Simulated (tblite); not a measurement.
Parent: `[CH3:1][O:2][SiH2:3]/[CH:4]=[CH:5]\[SiH2:6][Cl:7]` with C1–O2–Si3–C4 -179°, O2–Si3–C4–C5 1°, C4–C5–Si6–Cl7 180°, C3H9ClOSi2.

Structures optimised with GFN2-xTB, isolated species. One conformer each, not checked by frequencies here.

```csv
coordinate of the parent,value
C1–O2,1.394 Å
O2–Si3,1.628 Å
Si3–C4,1.872 Å
C4=C5,1.331 Å
C5–Si6,1.885 Å
Si6–Cl7,2.044 Å
C1–O2–Si3,128.4°
O2–Si3–C4,100.3°
Si3–C4–C5,126.1°
C4–C5–Si6,126.0°
C5–Si6–Cl7,103.9°
```

Question: How does the shared frame change in `[CH:1]#[C:2]/[C:3](=[CH:4]/[SiH2:5][O:6][CH3:7])[SiH2:8][Cl:9]` with C3–C4–Si5–O6 1°, C4–Si5–O6–C7 180°, C2–C3–Si8–Cl9 -1°, C5H9ClOSi2? Atoms pair as C1 = C7, O2 = O6, Si3 = Si5, C4 = C4, C5 = C3, Si6 = Si8, Cl7 = Cl9 (parent first).

Answer: 
| parent | relative | value in the relative | change |
| --- | --- | --- | --- |
| C1–O2 | C7–O6 | 1.394 Å | 0.000 |
| O2–Si3 | O6–Si5 | 1.630 Å | +0.002 |
| Si3–C4 | Si5–C4 | 1.865 Å | -0.007 |
| C4=C5 | C4=C3 | 1.344 Å | +0.013 |
| C5–Si6 | C3–Si8 | 1.903 Å | +0.018 |
| Si6–Cl7 | Si8–Cl9 | 2.039 Å | -0.005 |
| C1–O2–Si3 | C7–O6–Si5 | 128.1° | -0.3 |
| O2–Si3–C4 | O6–Si5–C4 | 100.3° | 0.0 |
| Si3–C4–C5 | Si5–C4–C3 | 126.5° | +0.4 |
| C4–C5–Si6 | C4–C3–Si8 | 124.5° | -1.5 |
| C5–Si6–Cl7 | C3–Si8–Cl9 | 105.9° | +2.0 |

Of the parent's bonds, C5–Si6 changes most (+0.018 Å). Bonds of the relative outside the shared frame: C1≡C2 1.202, C2–C3 1.412 Å.

Question: How does the shared frame change in `[CH3:1][O:2][SiH2:3]/[CH:4]=[C:5](/[O:6][CH3:7])[SiH2:8][Cl:9]` with C1–O2–Si3–C4 -176°, O2–Si3–C4–C5 4°, C4–C5–O6–C7 -1°, C4–C5–Si8–Cl9 69°, C4H11ClO2Si2? Atoms pair as C1 = C1, O2 = O2, Si3 = Si3, C4 = C4, C5 = C5, Si6 = Si8, Cl7 = Cl9 (parent first).

Answer: 
| parent | relative | value in the relative | change |
| --- | --- | --- | --- |
| C1–O2 | C1–O2 | 1.394 Å | 0.000 |
| O2–Si3 | O2–Si3 | 1.626 Å | -0.002 |
| Si3–C4 | Si3–C4 | 1.859 Å | -0.013 |
| C4=C5 | C4=C5 | 1.335 Å | +0.004 |
| C5–Si6 | C5–Si8 | 1.900 Å | +0.015 |
| Si6–Cl7 | Si8–Cl9 | 2.012 Å | -0.032 |
| C1–O2–Si3 | C1–O2–Si3 | 128.3° | -0.1 |
| O2–Si3–C4 | O2–Si3–C4 | 101.5° | +1.2 |
| Si3–C4–C5 | Si3–C4–C5 | 126.2° | +0.1 |
| C4–C5–Si6 | C4–C5–Si8 | 128.7° | +2.7 |
| C5–Si6–Cl7 | C5–Si8–Cl9 | 111.4° | +7.5 |

Of the parent's bonds, Si6–Cl7 changes most (-0.032 Å). Bonds of the relative outside the shared frame: C5–O6 1.368, O6–C7 1.407 Å.

Question: How does the shared frame change in `[CH2:1]=[CH:2]/[C:3](=[CH:4]/[SiH2:5][O:6][CH3:7])[SiH2:8][Cl:9]` with C1–C2–C3–C4 165°, C3–C4–Si5–O6 174°, C4–Si5–O6–C7 -179°, C2–C3–Si8–Cl9 86°, C5H11ClOSi2? Atoms pair as C1 = C7, O2 = O6, Si3 = Si5, C4 = C4, C5 = C3, Si6 = Si8, Cl7 = Cl9 (parent first).

Answer: 
```tsv
parent	relative	value in the relative	change
C1–O2	C7–O6	1.392 Å	-0.002
O2–Si3	O6–Si5	1.624 Å	-0.004
Si3–C4	Si5–C4	1.870 Å	-0.002
C4=C5	C4=C3	1.343 Å	+0.012
C5–Si6	C3–Si8	1.891 Å	+0.006
Si6–Cl7	Si8–Cl9	2.017 Å	-0.027
C1–O2–Si3	C7–O6–Si5	128.1°	-0.3
O2–Si3–C4	O6–Si5–C4	99.5°	-0.8
Si3–C4–C5	Si5–C4–C3	127.5°	+1.4
C4–C5–Si6	C4–C3–Si8	122.1°	-3.9
C5–Si6–Cl7	C3–Si8–Cl9	109.0°	+5.1
```

Of the parent's bonds, Si6–Cl7 changes most (-0.027 Å). Bonds of the relative outside the shared frame: C1=C2 1.328, C2–C3 1.458 Å.

The numbers are calculated, not measured.

Run times: 4 timed runs behind this (GFN2-xTB geometry optimisation; inputs of 16 to 20 atoms) took 3.2 to 10 s of wall time each, on one thread of Arm Neoverse N1 or Intel Xeon at 2.5 GHz. The hosts were shared with other jobs, which can slow a run.
